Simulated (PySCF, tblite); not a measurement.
Parent: `[CH2:1]=[CH:2][CH2:3][P@H+:4]([CH3:5])[CH2:6][CH2:7][CH2:8][OH:9]` (charge +1) with C1–C2–C3–P4 80°, C2–C3–P4–C5 -174°, C3–P4–C6–C7 -158°, P4–C6–C7–C8 -43°, C6–C7–C8–O9 56°, [C7H16OP]+.

The geometries are computed with GFN2-xTB (gas phase). One conformer each, not checked by frequencies here.

| coordinate of the parent | value |
| --- | --- |
| C1=C2 | 1.321 Å |
| C2–C3 | 1.504 Å |
| C3–P4 | 1.832 Å |
| P4–C5 | 1.808 Å |
| P4–C6 | 1.831 Å |
| C6–C7 | 1.526 Å |
| C7–C8 | 1.525 Å |
| C8–O9 | 1.419 Å |
| C1–C2–C3 | 123.0° |
| C2–C3–P4 | 110.1° |
| C3–P4–C5 | 104.0° |
| C3–P4–C6 | 103.6° |
| C5–P4–C6 | 116.1° |
| P4–C6–C7 | 116.6° |
| C6–C7–C8 | 109.4° |
| C7–C8–O9 | 108.0° |

**Question.** In one relative the bonds that all share with the parent change as follows (parent's numbers): C3–P4 -0.014, P4–C5 -0.004, P4–C6 -0.007, C6–C7 +0.013, C7–C8 -0.082 Å. Which is it?
A. `[CH3:1][PH+:2]([CH3:3])[CH2:4][CH2:5][CH2:6][OH:7]` (charge +1) with C1–P2–C4–C5 -44°, P2–C4–C5–C6 -60°, C4–C5–C6–O7 48°, C5–C6–O7–H 175°
B. `[CH3:1]/[CH:2]=[CH:3]/[P@@H+:4]([CH3:5])[CH2:6][CH2:7][CH2:8][OH:9]` (charge +1) with C2–C3–P4–C5 110°, C3–P4–C6–C7 61°, P4–C6–C7–C8 46°, C6–C7–C8–O9 -57°, C7–C8–O9–H -91°
C. `[CH2:1]=[CH:2][CH2:3][P@@H+:4]([CH3:5])[CH2:6][CH2:7][C:8]#[N:9]` (charge +1) with C1–C2–C3–P4 116°, C2–C3–P4–C5 174°, C3–P4–C6–C7 -176°, P4–C6–C7–C8 -40°

**Answer.** C. The changes in all of them (Å):

```
              SMILES   C3–P4   P4–C5   P4–C6   C6–C7   C7–C8
       C[PH+](C)CCCO  -0.017  -0.004  -0.005  -0.001  -0.002
 C=CC[P@@H+](C)CCC#N  -0.014  -0.004  -0.007  +0.013  -0.082
C/C=C/[P@@H+](C)CCCO  -0.048  +0.012  -0.001  -0.003  +0.001
```

Atoms are paired thus: C[PH+](C)CCCO: C3 = C3, P4 = P2, C5 = C1, C6 = C4, C7 = C5, C8 = C6, O9 = O7; C=CC[P@@H+](C)CCC#N: C1 = C1, C2 = C2, C3 = C3, P4 = P4, C5 = C5, C6 = C6, C7 = C7, C8 = C8; C/C=C/[P@@H+](C)CCCO: C1 = C1, C2 = C2, C3 = C3, P4 = P4, C5 = C5, C6 = C6, C7 = C7, C8 = C8, O9 = O9.
